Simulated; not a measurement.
Ideal-gas functions of `O[SiH](S)I` at 600 K and 1 bar, from a frequency run at PBE0-D4/def2-TZVP.

Molar mass 206.08 g/mol, point group C1 (symmetry number 1), electronic degeneracy 1, moments of inertia 123.726, 461.748, 558.518 u Å². Harmonic wavenumbers (cm⁻¹, unscaled): 112, 150, 177, 247, 325, 365, 527, 718, 771, 794, 872, 941, 2279, 2721, 3903.

Use S(trans) = R[1.5 ln M + 2.5 ln T − 1.1517]; rotational temperatures θ = 24.2544 K / I; S(rot) = R[ln(√π/σ · √(T³/θAθBθC)) + 1.5]; for each mode x = 1.438777 ν̃/T, S = R[x/(eˣ − 1) − ln(1 − e⁻ˣ)] and H = RT x/(eˣ − 1); 1 cm⁻¹ = 0.0119627 kJ/mol; R = 8.31446 J/(mol·K).

Question: By hand: the entropy, in J/(mol·K).

Answer: Translation 189.8. Rotation: θ = 0.196, 0.0525, 0.0434 K, giving 129.1. Vibration, mode by mode: 19.27, 16.86, 15.50, 12.79, 10.59, 9.68, 6.90, 4.75, 4.30, 4.11, 3.55, 3.11, 0.23, 0.09, 0.01, in all 111.8. Electronic 0.0. Sum 430.7 J/(mol·K).

Question: By hand: H − E and G − E in kJ/mol, counted from the electronic energy.

Answer: Zero-point energy ½ × 14902 × 0.0119627 = 89.1; thermal vibration 33.3; translation, rotation and pV give 4 RT = 20.0. H − E = 142.4 kJ/mol, and G − E = 142.4 − 600 × 430.7/1000 = -116.0 kJ/mol.

Vibration gives 26 % of the entropy, 19.3 J/(mol·K) of it from the mode under 150 cm⁻¹: soft modes count most, and the harmonic formula is weakest for them. The sum counts one conformer and one mirror image; others add a mixing term.

Wall-clock times of runs on this molecule (7 atoms): PBE0-D4/def2-TZVP relaxation, 21 s; PBE0-D4/def2-TZVP vibrational analysis, 61 s. They ran on 4 threads of Intel Xeon Platinum 8488C. The hosts were shared with other jobs. The program was a development build.
